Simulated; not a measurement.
Ba+, 55 electrons, occupied as [Xe] 6s1. Method: scalar-relativistic Kohn-Sham, r2SCAN, spin-unpolarised, spherical densities, finite nucleus; meta-GGA in the generalised Kohn-Sham scheme; Fermi nuclear charge, rms radius 4.8378 fm; computed with a radial shooting solver on a logarithmic mesh with Libxc functionals.

Unscreened Slater integrals over Kohn-Sham orbitals (cm^-1). Empty in this configuration: 5d.

integral,value
"F0(6s,6s)",44237
"F0(6s,5p)",54645
"G1(6s,5p)",4075.1
"F0(6s,5s)",55472
"G0(6s,5s)",2275.7
"F0(6s,4d)",58120
"G2(6s,4d)",1503.5
"F0(6s,5d)",50219
"G2(6s,5d)",15965
"F0(5p,5p)",103540
"F2(5p,5p)",55915
"F0(5p,5s)",110660
"G1(5p,5s)",74147
"F0(5p,4d)",129440
"F2(5p,4d)",36584
"G1(5p,4d)",10614
"G3(5p,4d)",10187
"F0(5p,5d)",77001
"F2(5p,5d)",34980
"G1(5p,5d)",39221
"G3(5p,5d)",24089
"F0(5s,5s)",119960
"F0(5s,4d)",146670
"G2(5s,4d)",16531
"F0(5s,5d)",79545
"G2(5s,5d)",23760
"F0(4d,4d)",247080
"F2(4d,4d)",125850
"F4(4d,4d)",84040
"F0(4d,5d)",85726
"F2(4d,5d)",14932
"F4(4d,5d)",6002.9
"G0(4d,5d)",3196.8
"G2(4d,5d)",3801.9
"G4(4d,5d)",3110.6
"F0(5d,5d)",64155
"F2(5d,5d)",32418
"F4(5d,5d)",21076

Time and hardware: the calculation behind this took 0.16 s on one thread (processor not recorded).
